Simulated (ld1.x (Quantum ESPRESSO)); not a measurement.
## Pb: TM pseudisation with revPBE, scalar-relativistic reference atom.

```
Element                 : lead (Pb)
Generator               : ld1.x (Quantum ESPRESSO) 7.5
Type                    : norm-conserving Troullier–Martins (Kleinman–Bylander form)
Functional              : revPBE
Relativity              : scalar-relativistic
Frozen core             : [Kr] 4d10 4f14 5s2
Valence charge          : 20
Reference configuration : 5p6 5d10 6s2 6p2
Partial waves           : 6s (bound): rc 1.75 bohr; 5p (bound): rc 1.70 bohr; 5d (bound): rc 1.85 bohr
Local potential         : all-electron potential smoothed inside 1.65 bohr (lloc = -1)
Core correction         : Bessel-smoothed model core inside 1.20 bohr
```

Occupied shells without a wave of their own: 6p. They enter only through the test configuration that unscreens the potential, and ld1.x also counts them in the model core charge.

All-electron outer shells of the reference configuration (revPBE, scalar-relativistic, ld1.x):

```csv
shell,level (eV),outermost node (bohr),outermost maximum (bohr)
5s,-144.10,0.45,0.79
4f,-132.83,–,0.35
5p,-85.80,0.49,0.89
5d,-21.15,0.52,1.07
6s,-11.97,1.01,1.98
6p,-3.43,1.18,2.67
```

Results:

```json
{
  "Cutoffs needed": "55 Ry and 90 Ry (the cutoffs (Ry, on a coarse ladder) from which the occupation-weighted sum of valence levels, in a spherical-Bessel basis at the reference potential, stays within 10 and 1 mRy of its value at 400 Ry)",
  "Ghost test": "ghost state, extra bound levels that the all-electron valence spectrum of the same l lacks: s at -86.0 eV; a true bound ghost makes a file unfit for plane-wave use (spherical-Bessel basis up to 400 Ry, 20 bohr box)",
  "Largest excitation error": "-4168 meV (all-electron minus pseudo) for 5p6 5d10 6s1 6p0, out of 7 test configurations"
}
```

Note: ghost state, extra bound levels that the all-electron valence spectrum of the same l lacks: s at -86.0 eV. A true bound ghost makes a file unfit for plane-wave use. The potential misses its own reference levels by up to 0.7 eV. ld1.x takes every shell without a wave as core, so the model core holds the 6p electrons as well and exchange and correlation see them twice. This cancels in the reference configuration, but the file is broken for other ones, and its errors say nothing about a proper core correction.

Generation and tests took about 3.6 s on one core of a shared server CPU.
